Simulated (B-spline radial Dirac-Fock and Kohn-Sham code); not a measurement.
**Magnetic form factor of the 6d shell of Hs**

System: atomic hassium, [Rn] 5f14 6d8 (not the ground configuration).

Calculated with a radial B-spline solver, using Dirac-Fock orbitals of the configuration average with a finite nucleus. ⟨j_K⟩ is the integral of the 6d radial density with the spherical Bessel function j_K(4πsr), s = sin θ/λ.

| s (Å⁻¹) | ⟨j0⟩ | ⟨j2⟩ | ⟨j4⟩ |
| --- | --- | --- | --- |
| 0 | 1.0000 | 0.0000 | 0.0000 |
| 0.04 | 0.9347 | 0.0256 | 0.0003 |
| 0.05 | 0.9003 | 0.0388 | 0.0008 |
| 0.06 | 0.8604 | 0.0536 | 0.0016 |
| 0.08 | 0.7680 | 0.0864 | 0.0045 |
| 0.1 | 0.6659 | 0.1199 | 0.0094 |
| 0.13 | 0.5102 | 0.1639 | 0.0208 |
| 0.16 | 0.3670 | 0.1949 | 0.0358 |
| 0.2 | 0.2112 | 0.2129 | 0.0578 |
| 0.25 | 0.0788 | 0.2041 | 0.0825 |
| 0.32 | -0.0116 | 0.1582 | 0.1033 |
| 0.4 | -0.0335 | 0.0948 | 0.1052 |
| 0.5 | -0.0152 | 0.0342 | 0.0856 |
| 0.64 | 0.0126 | -0.0028 | 0.0463 |
| 0.8 | 0.0180 | -0.0044 | 0.0133 |
| 1.01 | 0.0064 | 0.0065 | -0.0016 |
| 1.28 | -0.0020 | 0.0087 | 0.0014 |

Radial moments of the shell: ⟨r²⟩ = 5.775, ⟨r⁴⟩ = 70.31, ⟨r⁶⟩ = 1694 in powers of bohr.
